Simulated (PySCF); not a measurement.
**Yb(HCOO)3: from a saddle point downhill**

PySCF 2.14.0, RKS PBE, Yb lcecp-1-SVP with ECP59, O def2-SVP, C def2-SVP, H def2-SVP; non-relativistic Hamiltonian with scalar-relativistic core potentials where named; density fitting; no spin-orbit coupling. Relaxed within the symmetry of its start, the geometry (D3h) is

```xyz
13

Yb    0.0000    0.0000    0.0000
O     2.0039    0.0000    1.1120
O     2.0039    0.0000   -1.1120
C     2.6300    0.0000    0.0000
H     3.7492    0.0000    0.0000
O    -1.0019    1.7354    1.1120
O    -1.0019    1.7354   -1.1120
C    -1.3150    2.2776    0.0000
H    -1.8746    3.2469    0.0000
O    -1.0019   -1.7354    1.1120
O    -1.0019   -1.7354   -1.1120
C    -1.3150   -2.2776    0.0000
H    -1.8746   -3.2469    0.0000
```

and its lowest harmonic modes are -76, -18, -18, 59, 75, 75 cm⁻¹ (negative: unstable). It was moved along the lowest mode and relaxed again, within the group D3 that the move left.

Q: Where does it end, and how much lower?

A: In D3, 0.021 eV lower, after 4 steps:
```xyz
13

Yb    0.0000    0.0000    0.0000
O     2.0026    0.2464    1.0841
O     2.0026   -0.2464   -1.0841
C     2.6289    0.0000    0.0000
H     3.7481    0.0000    0.0000
O    -1.2147    1.6111    1.0841
O    -0.7879    1.8575   -1.0841
C    -1.3145    2.2767    0.0000
H    -1.8741    3.2460    0.0000
O    -0.7879   -1.8575    1.0841
O    -1.2147   -1.6111   -1.0841
C    -1.3145   -2.2767    0.0000
H    -1.8741   -3.2460    0.0000
```

Q: How do the contacts change?

A: 
```csv
contact,saddle (Å),end (Å)
Yb1–O2 (HCOO),2.292,2.291
Yb1–O6 (HCOO),2.292,2.291
Yb1–O10 (HCOO),2.292,2.291
Yb1–O7 (HCOO),2.292,2.291
```


Q: Is the end a minimum?

A: Yes; lowest modes 65, 66, 66, 66, 80, 80 cm⁻¹.

An lcecp potential fixes the number of 4f electrons, so in runs with it no electron can move into or out of that shell.

State: singlet in the valence, with the 4f electrons in the core potential.

Cost: 4 timed runs behind this (inputs of 13 atoms) needed 51 s to 4.1 min of wall time each, on 4 threads of Arm Neoverse V1. The hosts were shared with other jobs, which can slow a run.
